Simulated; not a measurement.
# Which method gave which barrier?

Saddle point of CH9BN2, singlet (CH₆BN ([BH2][NH][CH3]) + NH₃ → BNH₄ ([BH2][NH2]) + CH₅N ([CH3][NH2]) (still joined by a long B–N bond); bonds formed: N2–H6; dative contacts that become bonds: B1–N7; bonds broken: H6–N7; bonds weakened to dative contacts: B1–N2), PBE0-D4/def2-TZVP structure:

```xyz
13
angstrom
B -0.1705 0.8133 0.6751
N 0.5917 -0.4654 0.1069
C -0.1262 -1.7206 -0.0264
H 0.4654 1.3727 1.5373
H -1.3175 0.5601 0.9603
H 0.5118 0.4480 -0.8549
N -0.0617 1.5837 -0.7280
H 1.5053 -0.6109 0.5158
H -0.3928 -2.1487 0.9454
H -1.0562 -1.5460 -0.5710
H 0.4603 -2.4574 -0.5823
H 0.5135 2.4139 -0.7515
H -0.9230 1.7571 -1.2270
```

Computed with an electronic-structure code (basis: def2-TZVPP, with def2-QZVPP for the basis limit); correlated methods freeze the cores. Extrapolation: Hartree–Fock as exp(−7.88 √X), correlation as X^−2.97. Four methods, as single points on the PBE0-D4 structures, gave these electronic barriers from the start structure: 36.8, 60.7, 82.1, 110.2 kJ/mol.

(1) The methods were, in alphabetical order, BHLYP-D4, HF, r2SCAN-D4, SPW92. Which gave which? (A judgement: the text doesn't fix the answer.)

The T1 diagnostic stays at or below 0.010.

Results:

(1) Computed: SPW92 36.8; r2SCAN-D4 60.7; BHLYP-D4 82.1; HF 110.2 kJ/mol. For comparison, CCSD(T) at an estimated basis limit (MP2 extrapolated from triple and quadruple zeta, plus CCSD(T) − MP2 in triple zeta) gives 72.1 kJ/mol.

Labels in which every atom is bracketed show which atoms are joined, not bond orders.

For scale, one of the runs: CCSD(T)/def2-TZVPP, 250 basis functions (an equivalent command: `dft run in.yaml --threads 4`). Time: 120 s of wall clock on 4 CPU threads; the host was shared. Peak host memory: 5.6 GiB.
